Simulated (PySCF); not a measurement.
## Dipole polarisabilities along the halogens

Calculated with PySCF 2.14 for the ground configurations, without spin-orbit coupling: coupled response for Hartree-Fock and DFT, finite fields for MP2 and CCSD(T), with F 1s2; Cl [Ne]; Br [Ar] 3d10; I 4s2 4p6 4d10; At 5s2 5p6 5d10 frozen. Mean α in bohr³, C₆ of like pairs in atomic units.

| species | α UHF | α PBE | α PBE0 | α MP2 | α CCSD(T) | α recommended (Schwerdtfeger and Nagle) | C₆ UHF | C₆ PBE | C₆ PBE0 |
| --- | --- | --- | --- | --- | --- | --- | --- | --- | --- |
| F [He] 2s2 2p5 (aug-cc-pVDZ, non-relativistic) | 2.707 | 3.156 | 2.997 | 2.923 | 2.946 | 3.74 ± 0.08 | 6.909 | 8.089 | 7.686 |
| Cl [Ne] 3s2 3p5 (aug-cc-pV(D+d)Z, non-relativistic) | 12.91 | 13.80 | 13.44 | 13.12 | 13.26 | 14.6 ± 0.1 | 81.46 | 87.90 | 85.29 |
| Br [Ar] 3d10 4s2 4p5 (aug-cc-pVDZ-DK, spin-free X2C) | 18.30 | 19.69 | 19.14 | 18.60 | 18.79 | 21 ± 1 | 145.8 | 158.3 | 153.3 |
| I [Kr] 4d10 5s2 5p5 (aug-cc-pVDZ-PP with ECP28MDF, ECP) | 30.22 | 32.39 | 31.45 | 30.62 | 30.95 | 32.9 ± 1.3 | 321.2 | 347.7 | 335.8 |
| At [Xe] 4f14 5d10 6s2 6p5 (aug-cc-pVDZ-PP with ECP60MDF, ECP) | 36.45 | 39.47 | 38.20 | 37.17 | 37.55 | 42 ± 4 | 432.7 | 475.4 | 457.1 |

Hartree-Fock lacks correlation. MP2 and CCSD(T) carry the error of the frozen core. All values carry a basis error, and heavy open shells lack spin-orbit coupling.
